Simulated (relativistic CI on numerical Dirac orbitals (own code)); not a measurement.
Fm³⁺: computed level list

These numbers are calculated, not measured: Dirac-Coulomb-Breit CI, separate exchange-only KLI orbitals for each configuration, a model potential for QED, valence Slater integrals scaled by 0.7 (own radial code, finite nucleus).

Configuration list (outside the closed core [Rn]): 5f11.

The lowest level is 5f11 4I°_15/2, with 88 % of that term; Hund's rules for 5f11 give 4I° with J = 15/2, in agreement.

```csv
No.,Configuration,Term,J,E (cm⁻¹),%,Next component (%),Landé g,jj configuration (%)
1,5f11,4I°,15/2,0.0,88,12 2K°,1.182,5f7/2^5 (90)
2,5f11,2G°,9/2,7579.3,43,36 4F°,1.144,5f7/2^5 (97)
3,5f11,2H°,11/2,9557.4,54,26 4G°,1.112,5f7/2^5 (85)
4,5f11,2P°,3/2,12078.1,36,31 2D°,1.249,5f7/2^5 (96)
5,5f11,4I°,13/2,12801.3,96,3 2K°,1.101,5f5/2^5 5f7/2^6 (96)
6,5f11,2D°,5/2,18984.3,51,34 4F°,1.129,5f7/2^5 (74)
7,5f11,2H°,9/2,19263.0,34,33 4F°,0.999,5f5/2^5 5f7/2^6 (94)
8,5f11,4G°,11/2,21288.6,48,44 4I°,1.123,5f5/2^5 5f7/2^6 (73)
9,5f11,4F°,7/2,21574.6,80,9 2F°,1.205,5f5/2^5 5f7/2^6 (73)
10,5f11,4S°,3/2,23141.2,47,28 4F°,1.265,5f5/2^5 5f7/2^6 (96)
11,5f11,2G°,7/2,23477.4,38,29 4G°,1.027,5f7/2^5 (54)
12,5f11,2K°,15/2,24553.2,73,15 2L°,1.062,5f5/2^5 5f7/2^6 (85)
13,5f11,4G°,9/2,26045.7,64,17 4F°,1.166,5f5/2^5 5f7/2^6 (92)
14,5f11,2D°,5/2,29042.2,42,26 4D°,1.172,5f5/2^5 5f7/2^6 (74)
15,5f11,2P°,1/2,29955.4,84,16 4D°,0.558,5f5/2^5 5f7/2^6 (98)
16,5f11,2H°,11/2,30425.1,53,36 4I°,1.061,5f5/2^4 5f7/2^7 (75)
17,5f11,2K°,13/2,30812.5,53,46 2I°,1.000,5f5/2^5 5f7/2^6 (90)
18,5f11,4D°,3/2,32517.2,28,27 4F°,0.990,5f5/2^5 5f7/2^6 (74)
19,5f11,4G°,5/2,33158.1,48,22 2F°,0.833,5f5/2^5 5f7/2^6 (89)
20,5f11,4I°,9/2,33475.1,43,24 4G°,0.975,5f5/2^4 5f7/2^7 (80)
21,5f11,4D°,7/2,33567.4,74,11 2G°,1.322,5f5/2^5 5f7/2^6 (79)
22,5f11,2I°,11/2,33598.3,53,31 2H°,1.016,5f5/2^5 5f7/2^6 (87)
23,5f11,2L°,17/2,34342.6,100,,1.058,5f5/2^5 5f7/2^6 (100)
24,5f11,2G°,7/2,39230.8,47,43 4G°,0.967,5f5/2^4 5f7/2^7 (91)
25,5f11,2D°,5/2,39931.7,47,32 4F°,1.037,5f5/2^4 5f7/2^7 (93)
26,5f11,2H°,9/2,40487.7,78,21 2G°,0.954,5f5/2^5 5f7/2^6 (80)
27,5f11,4D°,3/2,41408.5,32,23 2P°,1.092,5f5/2^4 5f7/2^7 (77)
28,5f11,2I°,13/2,42575.2,53,44 2K°,1.014,5f5/2^4 5f7/2^7 (86)
29,5f11,2D°,3/2,46775.7,42,23 2P°,1.023,5f5/2^4 5f7/2^7 (86)
30,5f11,2L°,15/2,47049.9,84,15 2K°,0.960,5f5/2^4 5f7/2^7 (94)
31,5f11,4D°,5/2,48299.6,44,26 2D°,1.120,5f5/2^4 5f7/2^7 (90)
32,5f11,4D°,1/2,48766.1,84,16 2P°,0.103,5f5/2^4 5f7/2^7 (98)
33,5f11,2H°,9/2,48842.0,48,24 2G°,0.946,5f5/2^3 5f7/2^8 (86)
34,5f11,2F°,7/2,49379.7,41,26 2G°,1.078,5f5/2^4 5f7/2^7 (72)
35,5f11,2H°,11/2,50039.1,54,42 2I°,1.027,5f5/2^4 5f7/2^7 (98)
36,5f11,2G°,7/2,51404.2,65,33 2F°,0.980,5f5/2^5 5f7/2^6 (75)
37,5f11,2F°,5/2,60614.4,75,16 2D°,0.913,5f5/2^5 5f7/2^6 (62)
38,5f11,2G°,9/2,60967.5,82,15 2H°,1.081,5f5/2^4 5f7/2^7 (79)
39,5f11,2D°,3/2,61462.0,61,20 4D°,0.909,5f5/2^3 5f7/2^8 (87)
40,5f11,2F°,5/2,74312.4,85,7 4G°,0.873,5f5/2^3 5f7/2^8 (62)
41,5f11,2F°,7/2,79219.5,90,7 2G°,1.130,5f5/2^4 5f7/2^7 (90)
```

Energies count from the lowest computed level; ° marks odd parity. Filled j subshells are mostly left out of the jj labels.

The mean weight of the leading LS term, summed over parents, in these 41 levels is 60 %, and that of the leading jj configuration (from the same eigenvectors) 84 %, so jj coupling describes them better and the LS labels are nominal.

One configuration and one scale for all Slater integrals: terms of lower spin can come out thousands of cm⁻¹ low, and their order can be wrong.

LS names give the leading component of a level, which can be under half, so a name can repeat, a term be missing and a line seem to break the LS rules.

Cost: the run behind this took 0.47 s of wall time on one thread (processor not recorded).
